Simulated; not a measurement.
Relaxation of C2H9ClSi2 (intended: SMILES C[SiH2][Si@@H](C)Cl; all coordinates scaled by 1.20). Method: PBE0/def2-TZVP, restricted.

Input:
```yaml
crystal:
  periodic: [false, false, false]
  atoms:
    - { symbol: C, position_ang: [2.2871, -0.9187, -0.026] }
    - { symbol: Si, position_ang: [1.0106, 0.4255, -1.2821] }
    - { symbol: Si, position_ang: [-1.1017, 1.2283, 0.1555] }
    - { symbol: C, position_ang: [-2.2739, -0.5642, 0.8095] }
    - { symbol: Cl, position_ang: [-0.3015, 2.4875, 2.1763] }
    - { symbol: H, position_ang: [3.3426, -1.3155, -0.7333] }
    - { symbol: H, position_ang: [1.5776, -1.9812, 0.3478] }
    - { symbol: H, position_ang: [2.6982, -0.2573, 1.0536] }
    - { symbol: H, position_ang: [1.95, 1.8323, -1.7825] }
    - { symbol: H, position_ang: [0.4514, -0.455, -2.7049] }
    - { symbol: H, position_ang: [-2.1235, 2.2756, -0.8302] }
    - { symbol: H, position_ang: [-1.5027, -1.3489, 1.5589] }
    - { symbol: H, position_ang: [-3.3285, -0.1693, 1.519] }
    - { symbol: H, position_ang: [-2.6858, -1.2389, -0.2616] }
basis:
  gaussian: { orbitals: def2-TZVP }
hamiltonian:
  xc: pbe0
magnetization:
  spin_polarized: false
relax:
  f_tol: 0.004
  max_steps: 150
  escape_saddle: false
```

Output:

```
[...]
relax step   8: F+E_penalty+E_count = -30488.99235070 eV  Δ(F+E_penalty+E_count) = -4.845e-4 eV  max|allowed force component| = 1.155e-2 eV/Å  Δτ_max = 0.0190 Å  (30 SCF iters, accepted)
these checks for a lower state are left out or cut short: starts, cluster_reference, orbital_swaps, neighbouring_geometries, increment
integrals: 0.19 GiB planned
1560 factors; their error is unknown
mean field: 1.54 GiB planned
mean field -30488.99301320 eV, -1120.4498270533 hartree, gradient 9.0e-6 eV, S^2 0.000000; 0 other end points of the search recorded, 0 dependent functions left out
the calculation of the forces begins
reference -30488.99305100 eV, -1120.4498284426 hartree; 33, 33 occupied and 194, 194 virtual orbitals, 1560 factors
relax step   9: F+E_penalty+E_count = -30488.99301320 eV  Δ(F+E_penalty+E_count) = -6.625e-4 eV  max|allowed force component| = 3.320e-2 eV/Å  Δτ_max = 0.0482 Å  (29 SCF iters, accepted)
these checks for a lower state are left out or cut short: starts, cluster_reference, orbital_swaps, neighbouring_geometries, increment
integrals: 0.19 GiB planned
1560 factors; their error is unknown
mean field: 1.54 GiB planned
mean field -30488.99313551 eV, -1120.4498315481 hartree, gradient 8.9e-6 eV, S^2 0.000000; 0 other end points of the search recorded, 0 dependent functions left out
the calculation of the forces begins
reference -30488.99317330 eV, -1120.4498329370 hartree; 33, 33 occupied and 194, 194 virtual orbitals, 1560 factors
relax step  10: F+E_penalty+E_count = -30488.99313551 eV  Δ(F+E_penalty+E_count) = -1.223e-4 eV  max|allowed force component| = 1.815e-2 eV/Å  Δτ_max = 0.0099 Å  (30 SCF iters, accepted)
these checks for a lower state are left out or cut short: starts, cluster_reference, orbital_swaps, neighbouring_geometries, increment
integrals: 0.19 GiB planned
1560 factors; their error is unknown
mean field: 1.54 GiB planned
mean field -30488.99332021 eV, -1120.4498383358 hartree, gradient 8.9e-6 eV, S^2 0.000000; 0 other end points of the search recorded, 0 dependent functions left out
the calculation of the forces begins
reference -30488.99335801 eV, -1120.4498397250 hartree; 33, 33 occupied and 194, 194 virtual orbitals, 1560 factors
relax step  11: F+E_penalty+E_count = -30488.99332021 eV  Δ(F+E_penalty+E_count) = -1.847e-4 eV  max|allowed force component| = 8.372e-3 eV/Å  Δτ_max = 0.0139 Å  (30 SCF iters, accepted)
these checks for a lower state are left out or cut short: starts, cluster_reference, orbital_swaps, neighbouring_geometries, increment
integrals: 0.19 GiB planned
1560 factors; their error is unknown
mean field: 1.54 GiB planned
mean field -30488.99345410 eV, -1120.4498432560 hartree, gradient 8.9e-6 eV, S^2 0.000000; 0 other end points of the search recorded, 0 dependent functions left out
the calculation of the forces begins
reference -30488.99349190 eV, -1120.4498446451 hartree; 33, 33 occupied and 194, 194 virtual orbitals, 1560 factors
relax step  12: F+E_penalty+E_count = -30488.99345410 eV  Δ(F+E_penalty+E_count) = -1.339e-4 eV  max|allowed force component| = 1.084e-2 eV/Å  Δτ_max = 0.0221 Å  (30 SCF iters, accepted)
these checks for a lower state are left out or cut short: starts, cluster_reference, orbital_swaps, neighbouring_geometries, increment
integrals: 0.19 GiB planned
1560 factors; their error is unknown
mean field: 1.54 GiB planned
mean field evaluation 96: about -30488.8970 eV, gradient 1.1e0 eV
mean field -30488.99349568 eV, -1120.4498447842 hartree, gradient 8.8e-6 eV, S^2 0.000000; 0 other end points of the search recorded, 0 dependent functions left out
the calculation of the forces begins
reference -30488.99353348 eV, -1120.4498461732 hartree; 33, 33 occupied and 194, 194 virtual orbitals, 1560 factors
relax step  13: F+E_penalty+E_count = -30488.99349568 eV  Δ(F+E_penalty+E_count) = -4.159e-5 eV  max|allowed force component| = 1.498e-2 eV/Å  Δτ_max = 0.0238 Å  (29 SCF iters, accepted)
these checks for a lower state are left out or cut short: starts, cluster_reference, orbital_swaps, neighbouring_geometries, increment
integrals: 0.19 GiB planned
1560 factors; their error is unknown
mean field: 1.54 GiB planned
mean field -30488.99355372 eV, -1120.4498469172 hartree, gradient 8.8e-6 eV, S^2 0.000000; 0 other end points of the search recorded, 0 dependent functions left out
the calculation of the forces begins
reference -30488.99359151 eV, -1120.4498483061 hartree; 33, 33 occupied and 194, 194 virtual orbitals, 1560 factors
relax step  14: F+E_penalty+E_count = -30488.99355372 eV  Δ(F+E_penalty+E_count) = -5.804e-5 eV  max|allowed force component| = 8.806e-3 eV/Å  Δτ_max = 0.0153 Å  (30 SCF iters, accepted)
these checks for a lower state are left out or cut short: starts, cluster_reference, orbital_swaps, neighbouring_geometries, increment
integrals: 0.19 GiB planned
1560 factors; their error is unknown
mean field: 1.54 GiB planned
mean field -30488.99358335 eV, -1120.4498480060 hartree, gradient 8.8e-6 eV, S^2 0.000000; 0 other end points of the search recorded, 0 dependent functions left out
the calculation of the forces begins
reference -30488.99362115 eV, -1120.4498493950 hartree; 33, 33 occupied and 194, 194 virtual orbitals, 1560 factors
relax step  15: F+E_penalty+E_count = -30488.99358335 eV  Δ(F+E_penalty+E_count) = -2.963e-5 eV  max|allowed force component| = 5.819e-3 eV/Å  Δτ_max = 0.0065 Å  (31 SCF iters, accepted)
these checks for a lower state are left out or cut short: starts, cluster_reference, orbital_swaps, neighbouring_geometries, increment
integrals: 0.19 GiB planned
1560 factors; their error is unknown
mean field: 1.54 GiB planned
mean field -30488.99359551 eV, -1120.4498484527 hartree, gradient 1.2e-5 eV, S^2 0.000000; 0 other end points of the search recorded, 0 dependent functions left out
the calculation of the forces begins
reference -30488.99363331 eV, -1120.4498498419 hartree; 33, 33 occupied and 194, 194 virtual orbitals, 1560 factors
relax step  16: F+E_penalty+E_count = -30488.99359551 eV  Δ(F+E_penalty+E_count) = -1.216e-5 eV  max|allowed force component| = 2.885e-3 eV/Å  Δτ_max = 0.0034 Å  (23 SCF iters, accepted)
these checks for a lower state are left out or cut short: starts, cluster_reference, orbital_swaps, neighbouring_geometries, increment
integrals: 0.19 GiB planned
1560 factors; their error is unknown
mean field: 1.54 GiB planned
mean field evaluation 128: about -30488.9936 eV, gradient 1.2e-5 eV
mean field -30488.99359961 eV, -1120.4498486037 hartree, gradient 1.2e-5 eV, S^2 0.000000; 0 other end points of the search recorded, 0 dependent functions left out
the calculation of the forces begins
reference -30488.99363741 eV, -1120.4498499927 hartree; 33, 33 occupied and 194, 194 virtual orbitals, 1560 factors
relax step  17: F+E_penalty+E_count = -30488.99359961 eV  Δ(F+E_penalty+E_count) = -4.107e-6 eV  max|allowed force component| = 1.706e-3 eV/Å  Δτ_max = 0.0042 Å  (23 SCF iters, accepted)
integrals: 0.19 GiB planned
1560 factors; their error is unknown
mean field: 1.54 GiB planned
mean field -30488.99359961 eV, -1120.4498486037 hartree, gradient 1.9e-5 eV, S^2 0.000000; 1 other end points of the search recorded, 0 dependent functions left out
the calculation of the forces begins
reference -30488.99363741 eV, -1120.4498499927 hartree; 33, 33 occupied and 194, 194 virtual orbitals, 1560 factors
Total energy: -30488.99363741 eV, -1120.4498499927 hartree
Atom 0 at     2.068920    -0.753262    -0.047769 Å, force    -0.001598     0.000863    -0.000269 eV/Å
Atom 1 at     0.910839     0.299678    -1.082838 Å, force    -0.000071    -0.000697     0.001196 eV/Å
Atom 2 at    -0.972028     0.974267     0.142091 Å, force     0.000347     0.001138    -0.000057 eV/Å
Atom 3 at    -2.061861    -0.435316     0.700448 Å, force     0.001706    -0.000355    -0.000561 eV/Å
Atom 4 at    -0.280223     1.971870     1.830633 Å, force    -0.000226    -0.000926    -0.000620 eV/Å
Atom 5 at     2.959435    -1.021291    -0.620529 Å, force     0.000255    -0.000095     0.000267 eV/Å
Atom 6 at     1.580263    -1.676347     0.271621 Å, force     0.000807     0.000834     0.000081 eV/Å
Atom 7 at     2.385705    -0.208753     0.844288 Å, force    -0.000156    -0.000758    -0.001126 eV/Å
Atom 8 at     1.610713     1.520704    -1.571236 Å, force     0.000339    -0.000600    -0.000175 eV/Å
Atom 9 at     0.445650    -0.461795    -2.279731 Å, force     0.000406     0.000446     0.000498 eV/Å
Atom 10 at    -1.781911     1.962652    -0.620576 Å, force    -0.000403    -0.000442     0.000177 eV/Å
Atom 11 at    -1.500170    -1.154155     1.300540 Å, force    -0.000805     0.000447    -0.000141 eV/Å
Atom 12 at    -2.893197    -0.060789     1.301705 Å, force    -0.000467    -0.000289     0.000267 eV/Å
Atom 13 at    -2.472235    -0.957260    -0.168646 Å, force    -0.000134     0.000435     0.000463 eV/Å
Dipole moment:    -0.046328    -0.376157    -0.122985 e Å
```

Vibrations at the relaxed geometry, end of the output:

```
Atom 6 at     1.580263    -1.676347     0.271621 Å, force     0.000932     0.000686     0.000044 eV/Å
Atom 7 at     2.385705    -0.208753     0.844288 Å, force    -0.000218    -0.000771    -0.001117 eV/Å
Atom 8 at     1.610713     1.520703    -1.571236 Å, force     0.000358    -0.000601    -0.000191 eV/Å
Atom 9 at     0.445650    -0.461795    -2.279732 Å, force     0.000398     0.000452     0.000510 eV/Å
Atom 10 at    -1.781911     1.962652    -0.620576 Å, force    -0.000380    -0.000427     0.000183 eV/Å
Atom 11 at    -1.500170    -1.154155     1.300540 Å, force    -0.000770     0.000498    -0.000173 eV/Å
Atom 12 at    -2.893197    -0.060789     1.301705 Å, force    -0.000460    -0.000304     0.000274 eV/Å
Atom 13 at    -2.472235    -0.957260    -0.168647 Å, force    -0.000162     0.000433     0.000476 eV/Å
Dipole moment:    -0.046326    -0.376157    -0.122978 e Å
Vibrations: 39.73 86.91 111.69 163.66 166.85 184.85 249.13 396.11 434.17 520.06 598.09 639.50 676.54 707.79 732.78 744.15 812.85 871.91 887.73 904.14 933.71 1272.75 1275.59 1441.73 1447.80 1452.32 1452.75 2190.29 2206.05 2212.82 3049.49 3054.45 3134.68 3139.73 3142.87 3144.14 cm⁻¹, zero-point energy 2.757396 eV
```

Outcome: the intended bonds are there; minimum. Bonds are judged by distance (1.2 times the sum of covalent radii, 1.32 for bridging hydrogen, 1.5 where pieces are held stiffly; atoms across a flat four-ring of two O, N, S or halogen bridges, and doubly bridged s-block atoms, are not joined).
